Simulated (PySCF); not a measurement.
# Distorted geometries of [Au(NC)4]−

[Au(NC)4]− (singlet). PySCF 2.14.0, RKS BP86, Au def2-SVP with ECP60, N def2-SVP, C def2-SVP; non-relativistic Hamiltonian with scalar-relativistic core potentials where named; density fitting; no spin-orbit coupling. Relaxed geometry:

```xyz
9

Au    0.0000    0.0000    0.0000
N     1.9940    0.0000    0.0000
C     3.1833    0.0000    0.0000
N     0.0000    1.9940    0.0000
C     0.0000    3.1833    0.0000
N    -1.9940    0.0000    0.0000
C    -3.1833    0.0000    0.0000
N     0.0000   -1.9940    0.0000
C     0.0000   -3.1833    0.0000
```

Q: Order these distorted geometries by energy above the relaxed one, lowest first.
A.
```xyz
9

Au    0.0606   -0.0196   -0.0060
N     1.9829   -0.1548    0.0555
C     3.1966    0.1541    0.0173
N    -0.0754    1.7992    0.0401
C    -0.0344    3.0187   -0.0532
N    -2.0038    0.0805    0.0304
C    -3.0470    0.0052   -0.1147
N    -0.2143   -1.9238    0.0256
C     0.1349   -2.9595    0.0051
```
B.
```xyz
9

Au   -0.1683   -0.2599   -0.1786
N     2.0127    0.3403    0.0694
C     2.8988   -0.1295   -0.0291
N    -0.0327    1.7897   -0.1614
C     0.0263    3.3109    0.0050
N    -2.1255    0.0862    0.1162
C    -3.0311    0.1150   -0.0177
N     0.1846   -2.0517    0.0589
C     0.2353   -3.2009    0.1372
```
C.
```xyz
9

Au   -0.0991    0.2203    0.0817
N     2.0961   -0.0405   -0.0182
C     3.1496    0.1623    0.1520
N    -0.1199    1.8197   -0.1971
C    -0.0848    3.1130    0.0743
N    -1.9416    0.1075   -0.1418
C    -2.9676   -0.0189    0.0164
N     0.0751   -2.1457    0.0114
C    -0.1079   -3.2177    0.0212
```

A: A (2.99 eV), C (7.12 eV), B (15.07 eV).

Q: Which forces (eV/Å) act in the one that lies 15.07 eV up?

A: 
```
Au    2.24   6.75   1.46
N   -32.24  14.66   2.90
C    31.71 -16.12  -3.37
N    -0.39  11.91   0.80
C    -0.50 -11.99  -1.30
N    71.67  -3.76   9.58
C   -72.26   2.67 -10.14
N    -0.66   0.40  -0.36
C     0.43  -4.52   0.43
```
Forces carry noise of the integration grid, about 0.01 to 0.03 eV/Å.

Timing: 4 timed runs behind this (inputs of 9 atoms) took 8.7 to 32 s of wall time each, on 4 threads of Intel Xeon at 2.7 GHz. The hosts were shared with other jobs, which can slow a run.
